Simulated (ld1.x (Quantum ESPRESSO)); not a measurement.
**Sb (Z = 51): PAW pseudisation with BLYP, scalar-relativistic reference atom.**

Input for ld1.x (Quantum ESPRESSO) 7.5:

```
&input
   title='Sb', zed=51., rel=1, dft='BLYP', iswitch=3,
   config='[Kr] 4d10 5s1.5 5p3.5',
   nld=3, rlderiv=2.15, eminld=-10.0, emaxld=5.0, deld=0.04
 /
 &inputp
   pseudotype=3, lpaw=.true., tm=.true., lloc=-1, rcloc=1.70,
   nlcc=.true., new_core_ps=.true., rcore=0.95,
   which_augfun='BESSEL', rmatch_augfun=0.95,
   file_pseudopw='Sb.UPF', file_wfcaegen='ae.wfc', file_wfcncgen='nc.wfc', file_beta='beta', file_chi='chi', file_wfcusgen='us.wfc'
 /
6
5S  1  0   1.50   0.00  1.85  1.95  0.0
5S  1  0   0.00  -0.30  1.85  1.95  0.0
4P  2  1   6.00   0.00  1.40  1.70  0.0
5P  3  1   3.50   0.00  1.40  1.70  0.0
4D  3  2  10.00   0.00  0.90  1.10  0.0
4D  3  2   0.00   1.30  0.90  1.10  0.0
 &test
   configts(1)='4p6 4d10 5s1.5 5p3.5'
 /
```

Command:

```bash
ld1.x < Sb.in > Sb.out
```

Output (shortened: banner, matrices, multipoles, cross overlaps and the repeated all-electron block are left out):

```
Program LD1 v.7.5
     --------------------------- All-electron run ----------------------------

     Sb
     scalar relativistic calculation

     atomic number is 51.00
     dft =BLYP   lsd =0 sic =0 latt =0  beta=0.20 tr2=1.0E-14
     Exchange-correlation= BLYP
                           (   1   3   1   3   0   0   0)
     mesh =1243 r(mesh) =  98.80758 a.u. xmin = -7.00 dx = 0.01250
     1 Ry =  13.60569312 eV, c = 137.03599908

     n l     nl                  e(Ry)          e(Ha)          e(eV)
     1 0     1S 1( 2.00)     -2227.8221     -1113.9110    -30311.0638
     2 0     2S 1( 2.00)      -339.0459      -169.5230     -4612.9550
     2 1     2P 1( 6.00)      -304.4042      -152.2021     -4141.6304
     3 0     3S 1( 2.00)       -66.4847       -33.2423      -904.5702
     3 1     3P 1( 6.00)       -55.1953       -27.5976      -750.9700
     4 0     4S 1( 2.00)       -10.9713        -5.4857      -149.2727
     4 1     4P 1( 6.00)        -7.5137        -3.7569      -102.2296
     3 2     3D 1(10.00)       -37.9620       -18.9810      -516.4991
     4 2     4D 1(10.00)        -2.4972        -1.2486       -33.9761
     5 0     5S 1( 1.50)        -0.9656        -0.4828       -13.1377
     5 1     5P 1( 3.50)        -0.3656        -0.1828        -4.9749

     final scf error:  9.6E-15 reached in  27 iterations

     Etot =  -12963.896252 Ry,   -6481.948126 Ha, -176382.794082 eV

     Ekin =   13559.620921 Ry,    6779.810460 Ha,  184488.041110 eV
     Encl =  -31350.289263 Ry,  -15675.144631 Ha, -426542.415027 eV
     Eh   =    5168.197978 Ry,    2584.098989 Ha,   70316.915685 eV
     Exc  =    -341.425888 Ry,    -170.712944 Ha,   -4645.335850 eV

     normalization and overlap integrals

     s(1S/1S) =  1.000000  <r> =   0.0284  <r2> =    0.0011  r(max) =   0.0184
     s(2S/2S) =  1.000000  <r> =   0.1226  <r2> =    0.0177  r(max) =   0.1034
     s(2P/2P) =  1.000000  <r> =   0.1071  <r2> =    0.0140  r(max) =   0.0826
     s(3S/3S) =  1.000000  <r> =   0.3306  <r2> =    0.1250  r(max) =   0.2991
     s(3P/3P) =  1.000000  <r> =   0.3288  <r2> =    0.1254  r(max) =   0.2918
     s(4S/4S) =  1.000000  <r> =   0.7905  <r2> =    0.7069  r(max) =   0.7266
     s(4P/4P) =  1.000000  <r> =   0.8521  <r2> =    0.8291  r(max) =   0.7639
     s(3D/3D) =  1.000000  <r> =   0.3055  <r2> =    0.1106  r(max) =   0.2449
     s(4D/4D) =  1.000000  <r> =   1.0299  <r2> =    1.2538  r(max) =   0.8442
     s(5S/5S) =  1.000000  <r> =   2.2069  <r2> =    5.5480  r(max) =   1.8789
     s(5P/5P) =  1.000000  <r> =   2.8907  <r2> =    9.7489  r(max) =   2.3237

     ------------------------ End of All-electron run ------------------------

     --------------------- Generating PAW atomic setup --------------------

      Generating local potential from pseudized AE potential:
      Matching radius rcloc =   1.7000

      Local pseudo, rcloc= 1.679 Estimated cut-off energy=     8.85 Ry

      Computing core charge for nlcc:

       r > 0.96 : true rho core
      Core charge pseudized with two Bessel functions
      Integrated core pseudo-charge :   3.92
      Wfc-us  5S rcutus= 1.951  Estimated cut-off energy=    11.85 Ry
      Wfc-us  5S rcutus= 1.951  Estimated cut-off energy=    12.86 Ry
      Wfc-us  4P rcutus= 1.679  Estimated cut-off energy=    31.67 Ry
      Wfc-us  5P rcutus= 1.679  Estimated cut-off energy=    24.30 Ry
      Wfc-us  4D rcutus= 1.098  Estimated cut-off energy=    95.37 Ry
      Wfc-us  4D rcutus= 1.098  Estimated cut-off energy=   111.45 Ry

     Required augmentation: BESSEL   radius:    0.950000
     Suggested rho cutoff for augmentation: 108.49 Ry

     Estimated PAW energy = -680.344363 Ryd

     ------------------- End of pseudopotential generation -------------------

     Computing logarithmic derivative in   2.14244
     Computing logarithmic derivative in   2.14244
     Computing the partial wave expansion
     R is outside the sphere for l=    0 j= 0.00
     R is outside the sphere for l=    0 j= 0.00
     R is outside the sphere for l=    1 j= 0.00
     R is outside the sphere for l=    1 j= 0.00
     R is outside the sphere for l=    2 j= 0.00
     R is outside the sphere for l=    2 j= 0.00

     ---------------------- Testing the pseudopotential ----------------------

     Sb
     scalar relativistic calculation

     atomic number is 51.00   valence charge is 21.00
     dft = SLA  LYP  B88  BLYP   lsd =0 sic =0 latt =0  beta=0.20 tr2=1.0E-14
     mesh =1243 r(mesh) =  98.80758 xmin = -7.00 dx = 0.01250

     n l     nl             e AE (Ry)        e PS (Ry)    De AE-PS (Ry)
     2 1     4P   1( 6.00)       -7.51373       -7.51365       -0.00008
     3 2     4D   1(10.00)       -2.49720       -2.49713       -0.00007
     1 0     5S   1( 1.50)       -0.96560       -0.96558       -0.00002
     3 1     5P   1( 3.50)       -0.36565       -0.36564       -0.00001

     eps = 6.3E-15  iter =  9

     Etot =  -12963.896252 Ry,   -6481.948126 Ha, -176382.794082 eV
     Etotps =  -680.344381 Ry,    -340.172191 Ha,   -9256.556867 eV

     Ekin =     530.875226 Ry,     265.437613 Ha,    7222.925414 eV
     Encl =   -1188.607880 Ry,    -594.303940 Ha,  -16171.834064 eV
     Ehrt =     318.814418 Ry,     159.407209 Ha,    4337.691132 eV
     Ecxc =    -341.426145 Ry,    -170.713072 Ha,   -4645.339349 eV
     (Ecc =      -6.852366 Ry,      -3.426183 Ha,     -93.231189 eV)

     ---------------------- End of pseudopotential test ----------------------
```

Generation and configuration tests took about 2.7 s on one core of a shared server CPU.
